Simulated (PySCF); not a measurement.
All values below come from PySCF with TPSSh-D3(BJ)/def2-TZVP // TPSS-D3(BJ)/def2-SVP. Gas-phase values, no solvent. 

Reference species: [Cu(CO)(CH3)] (neutral, multiplicity 1).

- coordination number: 2
- LUMO: -2.68 eV

Changed species: [Cu(NH3)(CH3)] (L = NH3, X = CH3; the reference has L = CO, X = CH3).

Question: Predict the effect on the coordination number and LUMO.

Answer: the coordination number stays essentially unchanged; the LUMO rises by 1.98 eV, to -0.70 eV.
